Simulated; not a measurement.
Reactions of CH$_{4}$AlBrS (`[CH3][Al]([SH])[Br]`).

Calculated with an electronic-structure code (gas phase, PBE0-D4/def2-TZVP geometries, no zero-point term in ΔE). CCSD(T)/CBS is the MP2 limit (def2-TZVPP, def2-QZVPP) plus CCSD(T) − MP2 in def2-TZVPP, frozen cores. This one scheme is used for every species, atoms too. DFT in def2-TZVPP. B3LYP here is the variant with VWN-RPA as its local correlation; programs differ in this. No spin–orbit coupling; open shells (•) take unrestricted orbitals. Spin–orbit coupling would lower the free atoms: clearly for Br. For Br, Ga, Ge outer-core shells are correlated without core-valence functions, so the limit isn't a true one: a few kJ/mol of doubt a bond, and 10 to 20 or more in all where bonds break to atoms. Scalar relativity is left out up to krypton. Each species was taken in one conformer, which may not be the lowest.

```json
{"reaction": "`[CH3][Al]([SH])[Br]` + `Cc1ccc[nH]1` → `[SH][AlH][Br]` + `Cc1ccc(C)[nH]1`", "HF/CBS(def2) (kJ/mol)": "30", "ωB97M-V (kJ/mol)": "38", "B3LYP-D4 (kJ/mol)": "36", "CCSD(T)/CBS(def2) (kJ/mol)": "38"}
{"reaction": "`[CH3][Al]([SH])[Br]` → `[CH2]` (triplet) + `[SH][AlH][Br]`", "HF/CBS(def2) (kJ/mol)": "331", "ωB97M-V (kJ/mol)": "488", "B3LYP-D4 (kJ/mol)": "477", "CCSD(T)/CBS(def2) (kJ/mol)": "485"}
{"reaction": "`[CH3][Al]([SH])[Br]` + `[Cl][Ge][Br]` → `[CH3][Al]([Cl])[Br]` + `[SH][Ge][Br]`", "HF/CBS(def2) (kJ/mol)": "-24", "ωB97M-V (kJ/mol)": "-23", "B3LYP-D4 (kJ/mol)": "-24", "CCSD(T)/CBS(def2) (kJ/mol)": "-26"}
{"reaction": "`[CH3][Al]([SH])[Br]` + `CNC` → `C[N](C)[Al]([SH])[Br]` + CH₄", "HF/CBS(def2) (kJ/mol)": "-84", "ωB97M-V (kJ/mol)": "-88", "B3LYP-D4 (kJ/mol)": "-93", "CCSD(T)/CBS(def2) (kJ/mol)": "-92"}
{"reaction": "`[CH3][Al]([SH])[Br]` + NH₃ → `[CH3][Al]([NH2])[Br]` + H₂S", "HF/CBS(def2) (kJ/mol)": "14", "ωB97M-V (kJ/mol)": "19", "B3LYP-D4 (kJ/mol)": "18", "CCSD(T)/CBS(def2) (kJ/mol)": "22"}
{"reaction": "`[CH3][Al]([SH])[Br]` + H₂ → `[SH][AlH][Br]` + CH₄", "HF/CBS(def2) (kJ/mol)": "-43", "ωB97M-V (kJ/mol)": "-19", "B3LYP-D4 (kJ/mol)": "-21", "CCSD(T)/CBS(def2) (kJ/mol)": "-18"}
{"reaction": "`[CH3][Al]([SH])[Br]` → `[CH3][Al][SH]`• + Br•", "HF/CBS(def2) (kJ/mol)": "345", "ωB97M-V (kJ/mol)": "452", "B3LYP-D4 (kJ/mol)": "431", "CCSD(T)/CBS(def2) (kJ/mol)": "462"}
{"reaction": "`[CH3][Al]([SH])[Br]` + `[GaH3]` → `[CH3][Al]([GaH2])[Br]` + H₂S", "HF/CBS(def2) (kJ/mol)": "96", "ωB97M-V (kJ/mol)": "94", "B3LYP-D4 (kJ/mol)": "87", "CCSD(T)/CBS(def2) (kJ/mol)": "88"}
{"reaction": "`[CH3][Al]([SH])[Br]` + H₂ → `[CH3][AlH][Br]` + H₂S", "HF/CBS(def2) (kJ/mol)": "77", "ωB97M-V (kJ/mol)": "97", "B3LYP-D4 (kJ/mol)": "98", "CCSD(T)/CBS(def2) (kJ/mol)": "102"}
{"reaction": "`[CH3][Al]([SH])[Br]` + `S[SiH]1CCO1` → `[CH3][Al]([SH])[SH]` + `Br[SiH]1CCO1`", "HF/CBS(def2) (kJ/mol)": "17", "ωB97M-V (kJ/mol)": "14", "B3LYP-D4 (kJ/mol)": "14", "CCSD(T)/CBS(def2) (kJ/mol)": "14"}
```

Largest T1 diagnostic: 0.014, for `[CH3][Al][SH]`•.

Wall-clock times of runs on species here (2 to 16 atoms): PBE0-D4/def2-TZVPP single point (22 runs), 0.05 to 6.5 s each on 2 to 4 threads, plus one NVIDIA H100 GPU for 2 of the runs; wB97M-V/def2-TZVPP single point (22 runs), 0.15 to 23 s each on 2 to 4 threads, plus one NVIDIA H100 GPU for 2 of the runs; MP2/def2-QZVPP single point (14 runs), 4.3 to 85 s each on 2 to 4 threads, plus one NVIDIA H100 GPU for 3 of the runs; PBE0-D4/def2-TZVP vibrational analysis (18 runs), 0.15 s to 3.4 min each on 2 to 4 threads, plus one NVIDIA H100 GPU for 2 of the runs. They ran on various AMD EPYC, Arm Neoverse and Intel Xeon processors (where recorded). Some hosts and some GPUs were shared with other jobs. The program was a development build.
